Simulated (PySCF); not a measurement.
Telling isomers of C3H13ClSi4 apart by NMR

- geometry: GFN2-xTB
- σ from GIAO-PBE0/pcSseg-1
- program: PySCF 2.14
- equivalent nuclei averaged, non-relativistic Hamiltonian, one computed conformer, isolated molecule

References, each an isolated molecule treated in the same way: ¹H and ¹³C against TMS. Where no couplings were computed, multiplicities follow the n + 1 count of equivalent neighbours, and m marks all less simple cases (inequivalent or close neighbours, rings, F or P nearby). Shifts are as computed. Against solution values, carbons near 30 ppm lie about +3 ppm off and those near 130 ppm about +5 ppm. Of 1211 compounds with measured shifts, 218 miss one by over three times the rms of a fit or turn the order of signals round; such compounds aren't used in these exercises.

(1) Tabulate the signals of `C=C(C)[Si]([SiH3])([SiH3])[SiH2]Cl`, `CC(C)[Si]1(Cl)[SiH2][SiH2][SiH2]1` and their relative energies.

(2) What is the quickest way to tell C=C(C)[Si]([SiH3])([SiH3])[SiH2]Cl from CC(C)[Si]1(Cl)[SiH2][SiH2][SiH2]1?

## Answers

(1) 
```json
{"SMILES": "C=C(C)[Si]([SiH3])([SiH3])[SiH2]Cl", "carbon types": "1×C 1×CH2 1×CH3", "δC": "152.6, 133.7, 30.5", "δH": "5.83 (br s, 1H), 5.61 (s, 2H), 5.10 (br s, 1H), 3.71 (s, 6H), 1.97 (s, 3H)", "E rel. (kcal/mol)": "23.0"}
{"SMILES": "CC(C)[Si]1(Cl)[SiH2][SiH2][SiH2]1", "carbon types": "1×CH 2×CH3", "δC": "27.7, 19.4", "δH": "4.31 (m, 2H), 4.26 (m, 2H), 4.02 (m, 1H), 3.85 (m, 1H), 1.40 (sept, 1H), 1.14 (d, 6H)", "E rel. (kcal/mol)": "0.0"}
```

Energies are electronic energies at PBE0/pcSseg-1 on these geometries, without zero-point or thermal terms, each for the one conformer computed, which needn't be the lowest.

(2) Count the carbon signals: 3 against 2. The first has a fully substituted alkene carbon (C) at 152.6 ppm, the second an sp3 CH bonded to Si at 27.7 ppm. In the proton spectra the most deshielded non-exchanging signals are 5.83 (br s, 1H) and 4.31 (m, 2H).

Run times: of two timed runs behind this (PBE0/pcSseg-1 NMR shielding; inputs of 21 atoms), the shorter took 41 s of wall time and the longer 50 s, on one thread of Intel Xeon 6975P-C. The hosts were shared with other jobs.
